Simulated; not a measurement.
CH3BO, SMILES `B[C]O` (charge 0, multiplicity 3).

Cartesian coordinates (Å):
```xyz
6

B     -0.9790    -0.0695     0.4931
C      0.4963     0.1419     0.3981
O      1.3422     0.0082    -0.5883
H     -1.5656    -0.4337    -0.4881
H     -1.5359     0.1253     1.5292
H      2.2419     0.2278    -0.3143
```
Charge 0, spin multiplicity 3.

Problem. Give the CASSCF energy and the corrected energy for the program with frozen-core fic-MRCISD+Q@CASSCF(2e,2o)/cc-pVTZ // PBE0-D3(BJ)/def2-TZVP.

Solution. 
```yaml
CASSCF energy: -139.1084 Ha
corrected_energy: -139.5966 Ha
weight_of_the_reference: 0.892
```
